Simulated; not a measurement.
Reactions of C₂H₈BGa, SMILES `B[CH2][GaH][CH3]`.

Computed with an electronic-structure code on PBE0-D4/def2-TZVP structures; ΔE is electronic, products minus reactants. CCSD(T)/CBS adds triple-zeta CCSD(T) − MP2 to the extrapolated MP2 energy (def2 sets, frozen cores). This one scheme is used for every species. Functionals use def2-TZVPP. B3LYP here is the variant with VWN-RPA as its local correlation; programs differ in this. For Ga, Ge outer-core shells are correlated without core-valence functions, which leaves a few kJ/mol of doubt a bond. Scalar relativity is left out up to krypton. Each species was taken in one conformer, which may not be the lowest.

```json
{"reaction": "`B[CH2][GaH][CH3]` + `NBCl` → `[CH3][GaH][NH2]` + `BCBCl`", "CCSD(T)/CBS(def2) (kJ/mol)": "?"}
{"reaction": "`B[CH2][GaH][CH3]` + `OC[SiH](F)F` → `BOC[SiH](F)F` + `[CH3][GaH][CH3]`", "CCSD(T)/CBS(def2) (kJ/mol)": "-108"}
{"reaction": "`B[CH2][GaH][CH3]` + H₂S → `BS` + `[CH3][GaH][CH3]`", "CCSD(T)/CBS(def2) (kJ/mol)": "-57"}
{"reaction": "`B[CH2][GaH][CH3]` + `N#[C][GeH2][SH]` → `[CH3][GaH][GeH2][C]#N` + `BCS`", "CCSD(T)/CBS(def2) (kJ/mol)": "?"}
{"reaction": "`B[CH2][GaH][CH3]` + `C#CF` → `[CH3][GaH][F]` + `BCC#C`", "CCSD(T)/CBS(def2) (kJ/mol)": "-196"}
{"reaction": "`B[CH2][GaH][CH3]` + `OCF` → `[CH3][GaH][O]CF` + `BC`", "CCSD(T)/CBS(def2) (kJ/mol)": "-49"}
{"reaction": "`B[CH2][GaH][CH3]` + SiH₄ → `[CH3][GaH][SiH3]` + `BC`", "CCSD(T)/CBS(def2) (kJ/mol)": "15"}
{"reaction": "`B[CH2][GaH][CH3]` + `FBB(F)F` → `BB(F)BF` + `[CH3][GaH][CH2]F`", "CCSD(T)/CBS(def2) (kJ/mol)": "344"}
{"reaction": "`B[CH2][GaH][CH3]` + `OC(F)F` → `BCOC(F)F` + `[CH3][GaH2]`", "CCSD(T)/CBS(def2) (kJ/mol)": "?"}
{"reaction": "`B[CH2][GaH][CH3]` + CH₃NH₂ → `B[CH2][GaH2]` + `CCN`", "CCSD(T)/CBS(def2) (kJ/mol)": "33"}
```

(1) Fill in the missing values. (An estimate is asked.)

Largest T1 diagnostic: 0.015, for `BS`.

## Answers

(1) Computed: `B[CH2][GaH][CH3]` + `NBCl` → `[CH3][GaH][NH2]` + `BCBCl`: +85.3 kJ/mol; `B[CH2][GaH][CH3]` + `N#[C][GeH2][SH]` → `[CH3][GaH][GeH2][C]#N` + `BCS`: +82.1 kJ/mol; `B[CH2][GaH][CH3]` + `OC(F)F` → `BCOC(F)F` + `[CH3][GaH2]`: +136.0 kJ/mol.

Wall-clock times of runs on species here (3 to 12 atoms): PBE0-D4/def2-TZVPP single point (29 runs), 0.25 to 6.5 s each on 2 to 4 threads, plus one NVIDIA H100 GPU for one of the runs; PBE0-D4/def2-TZVP relaxation (29 runs), 0.6 to 87 s each on 2 to 4 threads, plus one NVIDIA H100 GPU for one of the runs; CCSD(T)/def2-TZVPP single point (29 runs), 0.3 s to 5.2 min each on 2 to 4 threads, plus one NVIDIA H100 GPU for one of the runs; PBE0-D4/def2-TZVP vibrational analysis (23 runs), 2.9 s to 2.5 min each on 2 to 4 threads. They ran on various AMD EPYC, Arm Neoverse and Intel Xeon processors (where recorded). Some hosts and some GPUs were shared with other jobs. The program was a development build.
